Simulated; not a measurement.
**Abstraction of H: SiH2(CH3)(OH) + CH7O2Si2 → SiH2(CH2)(OH) + CH8O2Si2**

Species: SiH2(CH3)(OH), singlet; CH7O2Si2 `O[SiH]C[SiH2]O`, doublet; SiH2(CH2)(OH), doublet; CH8O2Si2 `O[SiH2]C[SiH2]O`, singlet. A radical takes H: the energy is the difference in strength between the C–H bond broken and the Si–H bond made.

Shapes, held fixed at every level: PBE0-D4/def2-TZVP. Flexible molecules stand in one conformer, not always the lowest. Programs: an electronic-structure code. Electronic energies: no zero-point or thermal term.

| level | kind | ΔE (kJ/mol) | less CCSD(T)/CBS estimate |
| --- | --- | --- | --- |
| HF/def2-TZVPP | Hartree–Fock | -0.8 | -28.3 |
| PBE-D4/def2-TZVPP | GGA | +47.1 | +19.6 |
| PBE0-D4/def2-TZVPP | global hybrid | +37.6 | +10.1 |
| wB97M-V/def2-TZVPP | range-separated hybrid | +26.2 | -1.3 |
| B2PLYP/def2-TZVPP | double hybrid | +30.2 | +2.7 |
| CCSD(T)/def2-TZVPP | coupled cluster or CI | +26.9 | -0.6 |
| CCSD(T)/CBS estimate | coupled cluster or CI | +27.5 | 0.0 |

The highest level, CCSD(T)/CBS estimate, gives ΔE = +27.5 kJ/mol; the levels span -0.8 to +47.1. They disagree on the sign: 6 of 7 are positive. The column of differences is taken from that level and isn't an error. No measured value is set beside it here. Open shells run unrestricted unless RO is named. The CBS estimate extrapolates MP2 from def2-TZVPP and def2-QZVPP and adds CCSD(T) − MP2 in the triple-zeta set, cores frozen.

Timing: 23 of the runs behind this (inputs of 8 to 13 atoms) took 2.4 s to 2.2 min of wall time each (median 11 s), on 2 threads of AMD EPYC 7R13 (where recorded), plus one NVIDIA H100 GPU for 11 of the runs. Some hosts and some GPUs were shared with other jobs. The program was a development build.
